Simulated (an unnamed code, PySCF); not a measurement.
In(F)2(OH)(OH2) (F₂H₃InO₂), SMILES O.[OH][In]([F])[F] (of its parts, which are bonded in the computed structure), neutral, multiplicity 1. Atoms are numbered in the order given.

```xyz
8

In     0.1161    -0.0633    -0.2127
F      0.6547     1.6737     0.5949
F      1.1982    -1.5971     0.3299
O     -1.0963     0.0029    -1.7931
H     -0.9625    -0.7641    -2.3682
O     -1.4713     0.4083     1.3749
H     -2.3176     0.6513     0.9676
H     -1.0007     1.2546     1.5463
```

Geometry: r2SCAN-D4/def2-SVP. The structure was generated by enumeration; whether it is a known compound was not checked. The def2 effective core potentials stand for the cores of In; spin–orbit coupling is left out. The values are those of a single conformer.

Two levels are set side by side: PBE-D3(BJ)/def2-SVP (unnamed code) and r2SCAN-D4/def2-SVP (unnamed code). Each level has its own optimised geometry; the coordinates shown are those of the second. Frequencies come from the Hessian of PySCF at each geometry. Differences are taken from unrounded values.

| quantity | r2SCAN-D4 | PBE-D3(BJ) | PBE-D3(BJ) minus r2SCAN-D4 |
|---|---|---|---|
| mean bond length (Å) | 1.593 | 1.614 | 0.021 |
| bond In1–F2 (Å) | 1.990 | 2.024 | 0.034 |
| bond In1–F3 (Å) | 1.954 | 1.971 | 0.018 |
| bond In1–O4 (Å) | 1.993 | 2.013 | 0.020 |
| bond In1–O6 (Å) | 2.294 | 2.329 | 0.035 |
| bond O4–H5 (Å) | 0.968 | 0.978 | 0.010 |
| bond O6–H7 (Å) | 0.970 | 0.979 | 0.008 |
| bond O6–H8 (Å) | 0.983 | 1.003 | 0.019 |
| highest harmonic wavenumber (cm⁻¹) | 3832 | 3706 | -126 |
| mean harmonic wavenumber (cm⁻¹) | 1009 | 987 | -22 |
| zero-point energy (kcal/mol) | 25.97 | 25.41 | -0.56 |
